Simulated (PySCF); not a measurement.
Species: WCpMe(CO)3, C₉H₈O₃W (singlet state).
SMILES: `[CH3][W+]1234(<-[C-]#[O+])(<-[C-]#[O+])(<-[C-]#[O+])<-[cH]5[cH]->1[cH]->2[cH-]->3[cH]->45`

The closed-shell ground state was solved at several levels (PySCF, density fitting, gas phase). Isolated species at its PBE0-D3(BJ)/def2-SVP geometry, gas phase. Atoms past krypton carry effective core potentials; spin–orbit coupling is left out.

| level | basis functions | total energy (Eh) | HOMO (eV) | LUMO (eV) | gap (eV) | dipole (D) |
| --- | --- | --- | --- | --- | --- | --- |
| KT2/pcSseg-1 (def2-TZVP on W) | 284 | -650.4892 | -5.44 | -2.23 | 3.21 | 4.43 |
| B3LYP/def2-SVPD | 348 | -640.2232 | -6.19 | -1.67 | 4.52 | 4.47 |

(1) What might PBE0/pcSseg-1 (def2-TZVP on W) (284 basis functions) give for the same quantities?

(2) Over all these levels, which gives the widest orbital gap and which the narrowest?

(3) How far do the dipole and the HOMO energy spread over the levels?

## Answers

(1) Total energy -639.9113 Eh, HOMO -6.31 eV, LUMO -1.35 eV, gap 4.96 eV, dipole 4.36 D.

(2) PBE0/pcSseg-1 (def2-TZVP on W) (global hybrid, 25 % exact exchange) has the widest, 4.96 eV, and KT2/pcSseg-1 (def2-TZVP on W) (GGA) the narrowest, 3.21 eV. The two share the basis. From the narrowest to the widest the HOMO moves by -0.87 eV and the LUMO by +0.88 eV.

(3) The dipole runs from 4.36 to 4.47 D (mean 4.42 D) and the HOMO from -6.31 to -5.44 eV.

Wall times with 21 atoms in the input: KT2/pcSseg-1 W:def2-TZVP NMR shielding, 69 s; PBE0/pcSseg-1 W:def2-TZVP NMR shielding, 72 s; TDDFT B3LYP/def2-SVPD, 1.9 min. They ran on 2 threads of Intel Xeon Platinum 8488C. Each time covers all that its run computed. The hosts were shared with other jobs, which can slow a run.
